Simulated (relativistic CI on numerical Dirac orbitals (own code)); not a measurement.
**Sg⁴⁶⁺: computed level list**

These numbers are calculated, not measured: Dirac-Coulomb-Breit CI, KLI orbitals optimised for each configuration, a model potential for QED, unscaled Slater integrals (own radial code, finite nucleus).

CI space (outside the closed core [Ar] 3d10 4s2): 4p6 4d10 4f14, 4p6 4d10 4f13 5s, 4p6 4d10 4f12 5s2, 4p6 4d10 4f13 5p, 4p6 4d10 4f12 5s 5p, 4p6 4d10 4f13 5d, 4p6 4d9 4f14 5s, 4p6 4d10 4f12 5p2, 4p6 4d10 4f12 5s 5d, 4p6 4d9 4f13 5s2, 4p6 4d10 4f13 5f, 4p6 4d10 4f12 5p 5d, 4p6 4d9 4f13 5s 5p, 4p6 4d9 4f14 5p, 4p6 4d10 4f13 6s, 4p6 4d10 4f13 5g, 4p6 4d10 4f12 5d2, 4p6 4d9 4f13 5p2, 4p6 4d9 4f13 5s 5d, 4p6 4d8 4f14 5s2, 4p6 4d10 4f13 6p, 4p6 4d9 4f14 5d, 4p5 4d10 4f13 5s2, 4p6 4d10 4f13 6d, 4p5 4d10 4f14 5s, 4p6 4d9 4f13 5p 5d, 4p6 4d8 4f14 5s 5p, 4p5 4d10 4f13 5s 5p, 4p6 4d10 4f13 6f, 4p6 4d9 4f14 5f, 4p6 4d10 4f13 7s, 4p6 4d9 4f13 5d2, 4p6 4d8 4f14 5p2, 4p6 4d8 4f14 5s 5d, 4p5 4d10 4f14 5p, 4p6 4d9 4f14 6s. Levels of other configurations are missing.

```tsv
No.	Configuration	Term	J	E (10³ cm⁻¹)	%	Lifetime (s)	jj configuration (%)
41	4p6 4d10 4f13 5d	3H°	5	6328.6	49	3.04e-13	4f7/2^7 5d3/2 (99)
42	4p6 4d10 4f13 5d	3F°	3	6342.7	42	3.12e-13	4f7/2^7 5d3/2 (99)
43	4p6 4d10 4f13 5d	3G°	4	6354.1	45	2.97e-13	4f7/2^7 5d3/2 (99)
44	4p6 4d10 4f12 5s 5p	3D°	1	6375.7	41	2.91e-11	4f7/2^6 5s 5p1/2 (97)
45	4p6 4d10 4f12 5s 5p	3F°	3	6377.1	27	3.00e-11	4f7/2^6 5s 5p1/2 (98)
46	4p6 4d10 4f12 5s 5p	3F°	2	6378.0	25	2.95e-11	4f7/2^6 5s 5p1/2 (98)
47	4p6 4d10 4f12 5s 5p	3P°	0	6418.1	60	4.61e-08	4f7/2^6 5s 5p1/2 (97)
48	4p6 4d10 4f12 5s 5p	5I°	5	6462.3	27	1.45e-09	4f5/2^5 4f7/2^7 5s 5p1/2 (99)
49	4p6 4d10 4f12 5s 5p	3P°	1	6474.3	40	2.55e-11	4f7/2^6 5s 5p1/2 (96)
50	4p6 4d10 4f12 5s 5p	3G°	4	6479.1	24	3.81e-10	4f5/2^5 4f7/2^7 5s 5p1/2 (99)
51	4p6 4d10 4f12 5s 5p	5G°	3	6485.0	28	5.45e-10	4f5/2^5 4f7/2^7 5s 5p1/2 (99)
52	4p6 4d10 4f12 5s 5p	5I°	6	6516.8	31	3.04e-11	4f5/2^5 4f7/2^7 5s 5p1/2 (99)
53	4p6 4d10 4f12 5s 5p	3H°	5	6519.6	27	2.84e-11	4f5/2^5 4f7/2^7 5s 5p1/2 (99)
54	4p6 4d10 4f12 5s 5p	3G°	4	6526.8	28	2.39e-11	4f5/2^5 4f7/2^7 5s 5p1/2 (99)
55	4p6 4d10 4f12 5s 5p	5F°	2	6529.6	23	7.93e-11	4f5/2^5 4f7/2^7 5s 5p1/2 (97)
56	4p6 4d10 4f12 5s 5p	3G°	5	6538.8	28	2.95e-11	4f5/2^5 4f7/2^7 5s 5p1/2 (99)
57	4p6 4d10 4f12 5s 5p	1G°	4	6539.9	20	2.61e-11	4f5/2^5 4f7/2^7 5s 5p1/2 (99)
58	4p6 4d10 4f12 5s 5p	3G°	3	6544.0	26	2.76e-11	4f5/2^5 4f7/2^7 5s 5p1/2 (99)
59	4p6 4d10 4f12 5s 5p	5G°	4	6545.7	29	8.40e-12	4f5/2^5 4f7/2^7 5s 5p1/2 (97)
60	4p6 4d10 4f12 5s 5p	3G°	3	6547.6	27	2.29e-11	4f5/2^5 4f7/2^7 5s 5p1/2 (99)
61	4p6 4d10 4f13 5d	3H°	4	6548.0	83	3.10e-13	4f5/2^5 4f7/2^8 5d3/2 (97)
62	4p6 4d10 4f13 5d	3D°	1	6551.5	46	2.70e-13	4f5/2^5 4f7/2^8 5d3/2 (85)
63	4p6 4d9 4f14 5s	3D	3	6553.0	100	2.06e-13	4d5/2^5 5s (100)
64	4p6 4d10 4f12 5s 5p	3K°	6	6554.9	39	3.35e-10	4f5/2^5 4f7/2^7 5s 5p1/2 (98)
65	4p6 4d10 4f12 5s 5p	3F°	2	6556.4	26	3.51e-12	4f5/2^5 4f7/2^7 5s 5p1/2 (90)
66	4p6 4d10 4f13 5d	3F°	2	6559.1	52	3.41e-13	4f5/2^5 4f7/2^8 5d3/2 (91)
67	4p6 4d9 4f14 5s	1D	2	6568.6	58	2.03e-13	4d5/2^5 5s (100)
68	4p6 4d10 4f12 5s 5p	5D°	1	6569.0	41	1.66e-10	4f5/2^5 4f7/2^7 5s 5p1/2 (99)
69	4p6 4d10 4f13 5d	3G°	3	6580.4	70	2.99e-13	4f5/2^5 4f7/2^8 5d3/2 (99)
70	4p6 4d10 4f12 5s 5p	3D°	3	6598.3	28	2.36e-11	4f5/2^5 4f7/2^7 5s 5p1/2 (96)
71	4p6 4d10 4f12 5s 5p	3D°	2	6599.6	25	2.35e-11	4f5/2^5 4f7/2^7 5s 5p1/2 (95)
72	4p6 4d10 4f13 5d	3H°	6	6601.8	78	1.72e-12	4f7/2^7 5d5/2 (78)
73	4p6 4d10 4f12 5s 5p	3P°	1	6604.5	33	1.23e-11	4f5/2^5 4f7/2^7 5s 5p1/2 (94)
74	4p6 4d10 4f12 5s 5p	3K°	7	6608.6	39	2.95e-11	4f5/2^5 4f7/2^7 5s 5p1/2 (98)
75	4p6 4d10 4f13 5d	1D°	2	6608.8	58	1.34e-12	4f7/2^7 5d5/2 (97)
76	4p6 4d10 4f12 5s 5p	3H°	6	6611.8	32	5.35e-12	4f5/2^5 4f7/2^7 5s 5p1/2 (77)
77	4p6 4d10 4f12 5s 5p	3I°	5	6616.7	35	1.84e-11	4f5/2^5 4f7/2^7 5s 5p1/2 (97)
78	4p6 4d10 4f13 5d	3F°	4	6632.6	63	1.32e-12	4f7/2^7 5d5/2 (99)
79	4p6 4d10 4f13 5d	3D°	3	6633.2	46	1.33e-12	4f7/2^7 5d5/2 (98)
80	4p6 4d10 4f12 5s 5p	3D°	1	6634.0	34	3.89e-13	4f5/2^5 4f7/2^7 5s 5p1/2 (67)
81	4p6 4d10 4f12 5s 5p	3P°	0	6634.7	49	2.84e-11	4f5/2^5 4f7/2^7 5s 5p1/2 (99)
82	4p6 4d10 4f12 5s 5p	5D°	2	6636.4	36	2.46e-11	4f5/2^5 4f7/2^7 5s 5p1/2 (98)
83	4p6 4d10 4f13 5d	3G°	5	6638.8	81	1.34e-12	4f7/2^7 5d5/2 (98)
84	4p6 4d10 4f13 5d	1P°	1	6641.2	57	1.90e-13	4f7/2^7 5d5/2 (58)
85	4p6 4d10 4f12 5s 5p	5I°	4	6694.4	38	3.72e-10	4f5/2^4 4f7/2^8 5s 5p1/2 (99)
```

Energies count from the lowest computed level; ° marks odd parity; lifetimes are radiative, by E1, M1, E2, M2 decay to levels of this space only. Filled j subshells are mostly left out of the jj labels.

The mean weight of the leading LS term, summed over parents, in these 45 levels is 42 %, and that of the leading jj configuration (from the same eigenvectors) 95 %, so jj coupling describes them better and the LS labels are nominal.

At this charge energies of transitions that change n are usually good to better than 1 %, and those within a shell (Δn = 0) to a few per cent.

LS names give the leading component of a level, which can be under half, so a name can repeat, a term be missing and a line seem to break the LS rules.

Run time: the run behind this took 7 s on one thread (processor not recorded).
